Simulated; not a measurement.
Q: Rn, configuration [Rn] (the NIST ground configuration). All-electron calculation, Dirac Kohn-Sham, PBE, spin-unpolarised, spherical densities, point nucleus. Program: a radial shooting solver on a logarithmic mesh with Libxc functionals. Some entries of the table are withheld. Estimate them.

orbital  occ.  eigenvalue (eV)  <r^2> (bohr^2)
1s1/2       2        -98455.36       0.0003148
2s1/2       2        -17909.89        0.004692
2p1/2       2              (1)        0.003277
2p3/2       4              (2)        0.004452
3s1/2       2        -4391.355         0.03036
3p1/2       2        -4082.544         0.02747
3p3/2       4        -3460.139         0.03371
3d3/2       4        -2960.991             (3)
3d5/2       6        -2830.750             (4)
4s1/2       2        -1046.610          0.1435
4p1/2       2        -910.6870          0.1446
4p3/2       4        -754.2472          0.1742
4d3/2       4        -534.9257          0.1777
4d5/2       6        -505.7955          0.1875
4f5/2       6        -219.5411          0.1937
4f7/2       8        -212.5015          0.1992
5s1/2       2        -200.7107             (5)
5p1/2       2        -151.5377          0.7408
5p3/2       4        -118.8556          0.9022
5d3/2       4         -48.5716           1.282
5d5/2       6         -44.1557           1.369
6s1/2       2         -21.7111           3.931
6p1/2       2         -10.3409           5.708
6p3/2       4          -6.7883           7.755

A: 
(1) 2p1/2 eigenvalue (eV): -17226.67
(2) 2p3/2 eigenvalue (eV): -14474.95
(3) 3d3/2 <r^2> (bohr^2): 0.02553
(4) 3d5/2 <r^2> (bohr^2): 0.02721
(5) 5s1/2 <r^2> (bohr^2): 0.6626

The calculation behind this took 0.25 s of wall time on one thread (processor not recorded).
